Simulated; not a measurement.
`BSC(=C)[SiH3]` and `BOC(=C)[SiH3]` differ in one atom or group.

PBE0-D4/def2-TZVP geometries, multiplicity 1. Each molecule was computed in one conformer, which needn't be the lowest.

```
                                        property  `BSC(=C)[SiH3]`
           LUMO energy (ωB97M-V/def2-TZVPP) / eV             0.47
            HOMO–LUMO gap (PBE0/def2-TZVPP) / eV             5.92
  size of the dipole moment (PBE/def2-TZVPP) / D             1.29
              LUMO energy (PBE0/def2-TZVPP) / eV            -1.48
               HOMO energy (PBE/def2-TZVPP) / eV            -6.43
size of the dipole moment (B3LYP/def2-TZVPP) / D             1.20
```

Question: Give the same properties after the change, and the shifts. (An estimate is asked.)

Answer: the program gave:
```csv
property,`BOC(=C)[SiH3]`,shift
LUMO energy (ωB97M-V/def2-TZVPP) / eV,0.96,0.49
HOMO–LUMO gap (PBE0/def2-TZVPP) / eV,6.68,0.76
size of the dipole moment (PBE/def2-TZVPP) / D,0.86,-0.43
LUMO energy (PBE0/def2-TZVPP) / eV,-0.96,0.52
HOMO energy (PBE/def2-TZVPP) / eV,-6.58,-0.15
size of the dipole moment (B3LYP/def2-TZVPP) / D,0.82,-0.38
```

With PBE0 the HOMO falls by 0.24 eV and the LUMO rises by 0.52 eV, so the gap widens by about 0.76 eV. PBE moves the HOMO by -0.15 eV and ωB97M-V by -0.37 eV. Dipoles are sizes alone; their direction can turn.

B3LYP here is the variant with VWN-RPA as its local correlation; programs differ in this.

Positive LUMOs are unbound, so they and the gaps depend on the basis.

Wall times of runs on species here (12 atoms): PBE0-D4/def2-TZVPP single point (2 runs), 2.8 to 4.2 s each; wB97M-V/def2-TZVPP single point (2 runs), 9 to 15 s each; PBE0-D4/def2-TZVP relaxation (2 runs), 23 to 37 s each. They ran on 4 threads of AMD EPYC 7B13 or Arm Neoverse V1. The hosts were shared with other jobs. The program was a development build.
